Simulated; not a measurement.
Results of a calculation; reference values are marked as such.
All-electron atom: the roentgenium ion Rg8+ in [Rn] 5f(5/2: 6, 7/2: 7) 6d(3/2: 4, 5/2: 0) (not the ground configuration). Level of theory: Dirac Kohn-Sham, relativistic LDA (MacDonald-Vosko exchange, VWN5 correlation), spin-unpolarised, spherical densities, finite nucleus; Fermi nuclear charge, rms radius 6.05 fm (estimated from 0.836 A^(1/3) + 0.57 fm) (a radial shooting solver on a logarithmic mesh with Libxc functionals).

Normalised radial functions P(r) = r R(r) (large component), r in bohr:

```
   r/bohr * 6s1/2 (the largest magnitude, 1.19, reaches the edge; | marks zero)
0.0007009                             |  *
0.0009424                             |  *
 0.001257                             |   *
  0.00169                             |   *
 0.002254                             |   *
  0.00303                             |    *
 0.004074                             |   *
 0.005434                             |   *
 0.007306                             | *
 0.009744                             |*
   0.0131                           * |
  0.01761                        *    |
  0.02349                       *     |
  0.03158                       *     |
  0.04212                           * |
  0.05664                             |    *
  0.07614                             |        *
   0.1016                             |    *
   0.1365                        *    |
   0.1821                 *           |
   0.2448                          *  |
   0.3292                             |             *
   0.4391                             |             *
   0.5903                     *       |
   0.7873  *                          |
    1.059   *                         |
    1.423                *            |
    1.898                          *  |
    2.552                             *
    3.404                             *
    4.576                             *
```

6s1/2: eigenvalue -240.04 eV, 5 radial nodes at r = 0.0105, 0.0459, 0.120, 0.259, 0.539 bohr, <r> = 0.939 bohr, 90 % of the charge inside 1.32 bohr.

The run behind this took 0.18 s of wall time on one thread (processor not recorded).
